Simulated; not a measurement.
Mean bond length (Å) of eight silicon and germanium compounds: PBE-D3(BJ) beside B3LYP-D3(BJ), computed with an electronic-structure code for isolated molecules in the bases named; differences from unrounded values. The eight are the first of their class met in an unordered collection, after screening for sound electronic states; none was chosen by its value. Each level has its own optimised geometry.

| molecule | basis | B3LYP-D3(BJ) |
|---|---|---|
| C₂H₅ClOSi₂, SMILES O[Si@@H]1[SiH2]C=C1Cl | def2-SVP | 1.587 |
| CH11N3Si2, SMILES C[Si@H](N)[SiH](N)N | def2-SVP | 1.368 |
| Si(H)(Cl)(Br)(NH2) (BrClH₃NSi), SMILES Cl[SiH](N)Br | def2-SVP | 1.589 |
| C3H8OSi, SMILES OC1([SiH3])CC1 | def2-SVP | 1.358 |
| CH9NSi4, SMILES N1=C[Si@@H]([SiH2]1)[SiH2][SiH3] | def2-SVP | 1.677 |
| C2H4FNOSi, SMILES [SiH2](N=C=O)CF | def2-SVP | 1.396 |
| C2H5NOSi, SMILES N#CC[SiH2]O | def2-SVP | 1.370 |
| C3H10OSi2, SMILES C[Si](C)([SiH3])C=O | def2-SVP | 1.433 |

Question: Estimate the PBE-D3(BJ) values and say how PBE-D3(BJ) differs from B3LYP-D3(BJ) over the set. (The exact figures need the calculation; the answer reports its results.)

Answer: 
```
molecule                                             PBE-D3(BJ)  difference
---------------------------------------------------  ----------  ----------
C₂H₅ClOSi₂, SMILES O[Si@@H]1[SiH2]C=C1Cl                  1.595       0.009
CH11N3Si2, SMILES C[Si@H](N)[SiH](N)N                     1.378       0.009
Si(H)(Cl)(Br)(NH2) (BrClH₃NSi), SMILES Cl[SiH](N)Br       1.597       0.008
C3H8OSi, SMILES OC1([SiH3])CC1                            1.366       0.008
CH9NSi4, SMILES N1=C[Si@@H]([SiH2]1)[SiH2][SiH3]          1.687       0.010
C2H4FNOSi, SMILES [SiH2](N=C=O)CF                         1.405       0.009
C2H5NOSi, SMILES N#CC[SiH2]O                              1.379       0.009
C3H10OSi2, SMILES C[Si](C)([SiH3])C=O                     1.442       0.008
```
PBE-D3(BJ) lies below B3LYP-D3(BJ) in 0 and above it in 8 of the eight; the mean signed difference is 0.009 and the largest 0.010 Å.
